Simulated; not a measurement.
A set of 12 reactions (ligand exchange), with CCSD(T)/CBS values in kJ/mol:

| reaction | ΔE |
| --- | --- |
| `[SiH3][O][GaH][SH]` + `[NH2][Cd][OH]` → `[NH2][Cd][O][SiH3]` + `[OH][GaH][SH]` | -5.5 |
| `F/C=[C](/F)[GaH2]` + `C=N` → `C=[N][GaH2]` + `F/C=C/F` | -22.6 |
| `OC(F)[SiH2][SiH3]` + `BN` → `BN[SiH2][SiH3]` + `OCF` | -64.3 |
| `BCB(C)O` + `OCF` → `CB(O)OCF` + `BC` | -109.7 |
| `OB(O)OB(O)O` + H₂S → `OB(O)S` + `OB(O)O` | 61.4 |
| `[NH2][GeH2][OH]` + H₂S → `[OH][GeH2][SH]` + NH₃ | -46.1 |
| `C[SiH2][Te][SiH3]` + `N[SiH2]F` → `C[SiH2]N[SiH2]F` + `[SiH3][TeH]` | 12.7 |
| `[F][GaH][I]` + `CC(C)N` → `CC(C)[NH][GaH][F]` + HI | 78.8 |
| `[SiH3][SiH2][SnH3]` + `[NH2][GeH3]` → `[SiH3][NH][GeH3]` + `[SiH3][SnH3]` | -45.0 |
| `CO[Si]F` + H–F → `F[Si]F` + CH₃OH | -26.6 |
| `CB(N)O[SiH3]` + `CN[SiH2]Cl` → `CN([SiH3])[SiH2]Cl` + `CB(N)O` | 38.1 |
| `B[B]([SiH3])[SnH3]` + `C=N` → `C=[N][SnH3]` + `BB[SiH3]` | 39.7 |

Calculated with an electronic-structure code (gas phase, PBE0-D4/def2-TZVP geometries, no zero-point term in ΔE). CCSD(T)/CBS adds triple-zeta CCSD(T) − MP2 to the extrapolated MP2 energy (def2 sets, frozen cores). This one scheme is used for every species. Double bonds are as drawn, so ΔE can hold a change between cis and trans. DFT in def2-TZVPP. B3LYP here is the variant with VWN-RPA as its local correlation; programs differ in this. def2 core potentials past Kr. For Cd, Ga, Ge, I, Sn, Te outer-core shells are correlated without core-valence functions, which leaves a few kJ/mol of doubt a bond. Scalar relativity is left out up to krypton. Each species was taken in one conformer, which may not be the lowest.

Problem. Give the mean, mean absolute and largest difference (level minus CCSD(T)/CBS, kJ/mol) for: PBE-D4, PBE0-D4, B3LYP-D4, ωB97X-V, ωB97M-V, PBE, PBE0, B3LYP, CCSD/def2-TZVPP, HF/def2-QZVPP, MP2/def2-QZVPP, HF/CBS(def2), MP2/CBS(def2), CCSD/CBS(def2). (Best estimate.)

Solution. The program gave:
| level | mean | mean absolute | largest |
| --- | --- | --- | --- |
| PBE-D4 | 2.8 | 7.5 | 20.2 |
| PBE0-D4 | 2.1 | 5.2 | 13.7 |
| B3LYP-D4 | -1.1 | 3.4 | -9.4 |
| ωB97X-V | -1.3 | 3.2 | -11.7 |
| ωB97M-V | -0.9 | 3.2 | 5.3 |
| PBE | 2.2 | 7.4 | 20.0 |
| PBE0 | 1.6 | 5.4 | 13.5 |
| B3LYP | -2.1 | 5.9 | -14.6 |
| CCSD/def2-TZVPP | -2.1 | 3.6 | -9.3 |
| HF/def2-QZVPP | -6.0 | 16.3 | -34.6 |
| MP2/def2-QZVPP | -1.1 | 2.9 | -7.0 |
| HF/CBS(def2) | -6.0 | 16.4 | -34.8 |
| MP2/CBS(def2) | -0.4 | 3.3 | 8.8 |
| CCSD/CBS(def2) | -0.6 | 2.1 | -3.6 |

The largest T1 diagnostic in the set is 0.017, for `C=[N][GaH2]` (customary mark 0.02).

CCSD(T)/CBS is a level of theory with its own doubt, and the functionals carry their triple-zeta basis error, so these figures describe this set and don't rank the functionals.

Wall-clock times of runs on species here (2 to 15 atoms): PBE-D4/def2-TZVPP single point (45 runs), 0.2 to 8.5 s each on 2 to 4 threads, plus one NVIDIA H100 GPU for one of the runs; wB97X-V/def2-TZVPP single point (45 runs), 0.4 to 13 s each on 2 to 4 threads, plus one NVIDIA H100 GPU for one of the runs; MP2/def2-QZVPP single point (32 runs), 4.3 to 47 s each on 2 to 4 threads, plus one NVIDIA H100 GPU for one of the runs; PBE0-D4/def2-TZVP vibrational analysis (41 runs), 1.2 s to 4 min each on 2 to 4 threads, plus one NVIDIA H100 GPU for one of the runs. They ran on various AMD EPYC, Arm Neoverse and Intel Xeon processors (where recorded). Some hosts and some GPUs were shared with other jobs. The program was a development build.
